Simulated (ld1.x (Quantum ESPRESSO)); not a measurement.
**samarium (Sm) PAW: all-electron and pseudo phase curves**

ld1.x (Quantum ESPRESSO) 7.5 input, shortened:

```
&input
   title='Sm', zed=62., rel=1, dft='PBESOL', iswitch=3,
   config='[Xe] 4f5 5d1 6s2 6p0'
 /
 &inputp
   pseudotype=3, lpaw=.true., tm=.true., lloc=-1, rcloc=1.95,
   nlcc=.true.,
   which_augfun='PSQ', rmatch_augfun_nc=.true.
 /
6
5S  1  0   2.00   0.00  2.05  2.55  0.0
6S  2  0   2.00   0.00  2.05  2.55  0.0
5P  2  1   6.00   0.00  2.45  3.10  0.0
6P  3  1   0.00   0.00  2.45  3.10  0.0
5D  3  2   1.00   0.00  2.10  2.60  0.0
5D  3  2   0.00   0.15  2.10  2.60  0.0
 &test
   configts(1)='5s2 5p6 5d1 6s2 6p0'
 /
```

The phase is arctan(r·u′/u) with u = r·R(r), unwrapped; energies in Ry, scanned from -5 to 5 Ry. A pole is an energy at which the radial function vanishes at the test radius. The pseudo phase is shifted by a multiple of π to meet the all-electron one at the reference energy, and phase errors are pseudo minus all-electron; the curves can meet again beyond the range given. Levels narrower than the energy grid can be missing from the lists of poles.

Question: For each channel, where are the poles, and over which energies does the pseudopotential scatter like the atom?

Answer:

| channel | radius (bohr) | reference energy (Ry) | poles, all-electron | poles, pseudo | unbroken range about the reference energy with phases within 0.05 rad | phase error 1 Ry above the reference energy (rad) |
| --- | --- | --- | --- | --- | --- | --- |
| s | 3.33 | -0.30 | -3.42, 1.46 | -3.42, 1.46 | below 3.9 | +0.000 |
| p | 3.33 | -0.10 | -1.84, 2.49 | -1.87, 1.86 | -1.5 to 0.3 | -0.133 |
| d | 3.33 | -0.20 | 0.26, 4.37 | 0.26, 4.06 | below 1.9 | -0.000 |

The ghost test of this file was not conclusive. Its overlap operator is not positive definite in a basis up to 400 Ry (lowest eigenvalue p -0.42), so the file is unfit for use: the generalised eigenproblem breaks down once the basis is large enough, and its test numbers describe a broken file.

Phases in the d channel:

```
E (Ry)  all-electron  pseudo
 -5.00         1.434   1.434
 -4.48         1.426   1.426
 -3.96         1.417   1.417
 -3.44         1.405   1.405
 -2.92         1.389   1.389
 -2.40         1.368   1.368
 -1.88         1.337   1.336
 -1.36         1.282   1.282
 -0.84         1.146   1.146
 -0.32        -0.037  -0.037
  0.20        -1.540  -1.540
  0.72        -1.736  -1.736
  1.24        -1.916  -1.918
  1.76        -2.432  -2.456
  2.28        -3.985  -4.035
  2.80        -4.453  -4.477
  3.32        -4.592  -4.613
  3.84        -4.663  -4.687
  4.36        -4.711  -4.746
  4.88        -4.752  -4.814
```

Cost: the run behind this needed 1.2 s of wall time on one thread (processor not recorded).
